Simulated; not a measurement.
Cost and result up the ladder for cis-Cu(acnac)2 (C₁₀H₁₆CuN₂O₂) (31 atoms). Charge 0, multiplicity 2. Geometry: PBE-D4/def2-SVP.

Cartesian coordinates in Å:
```
Cu -0.0048 0.0088 -0.0030
O -1.7031 0.8033 0.6088
C -2.1438 0.8719 1.8079
C -3.4934 1.5471 1.9534
C -1.4865 0.3843 2.9568
C -0.2242 -0.2578 2.9394
C 0.3640 -0.7328 4.2539
N 0.4715 -0.4670 1.8290
H -3.8462 1.5813 3.0007
H -3.4318 2.5801 1.5535
H -4.2402 1.0126 1.3314
H -1.9827 0.5111 3.9277
H -0.2895 -0.4959 5.1133
H 1.3533 -0.2605 4.4290
H 0.5232 -1.8314 4.2317
H 1.3642 -0.9444 2.0024
O -0.6102 0.5916 -1.7872
C -0.0149 0.4195 -2.9066
C -0.7425 0.9876 -4.1094
C 1.2210 -0.2347 -3.0909
C 1.9872 -0.7990 -2.0418
C 3.3043 -1.4669 -2.3864
N 1.6128 -0.7698 -0.7691
H -0.2103 0.8021 -5.0607
H -1.7592 0.5477 -4.1648
H -0.8788 2.0801 -3.9734
H 1.6165 -0.3118 -4.1120
H 3.4989 -1.4690 -3.4744
H 3.3117 -2.5180 -2.0294
H 4.1453 -0.9432 -1.8852
H 2.2880 -1.2270 -0.1448
```

The program on 2 threads of AMD EPYC 7R13 on a shared host and a share (18 GiB) of an NVIDIA H100 80GB HBM3. Times are rough, and most runs start from the orbitals of an earlier one. ωB97X-V/def2-TZVP serves as the yardstick here, not as an exact answer. Differences are given only for rows in sets of like size (and for xTB, whose basis is part of the method), since another set adds its own error. Binding counts from free atoms at the same level (Cu doublet, O triplet, C triplet, N quartet, H doublet; other spins of the atoms weren't run), without zero-point energy or a counterpoise term.

B3LYP takes the VWN-RPA correlation. Correlated methods freeze 23 core orbitals. Single mean-field runs in def2-TZVP are fitted with def2-universal-jkfit. No other spin state of charge 0 was run.

Run but left out: HF/STO-3G (⟨S²⟩ 2.04, where a pure state has 0.75).

Correlated methods converge slowly with the basis.

| level | functions | wall time | binding energy per atom (eV) | difference from ωB97X-V/def2-TZVP (eV) |
| --- | --- | --- | --- | --- |
| HF/def2-TZVP | 575 | 4.2 s | 3.18 | -1.24 |
| PBE0-D4/def2-SVP | 307 | 5.5 s | 4.54 | – |
| PBE0-D4/def2-TZVP | 575 | 6 s | 4.46 | 0.04 |
| PBE-D4/def2-SVP | 307 | 6 s | 4.66 | – |
| B3LYP-D4/def2-TZVP | 575 | 7 s | 4.42 | 0.00 |
| PBE-D4/def2-TZVP (with forces) | 575 | 8 s | 4.57 | 0.15 |
| MP2/def2-TZVP | 575 | 9 s | 4.31 | -0.11 |
| ωB97X-V/def2-TZVP | 575 | 9.5 s | 4.42 | 0.00 |
| r2SCAN-D4/def2-TZVP (with forces) | 575 | 10 s | 4.45 | 0.03 |
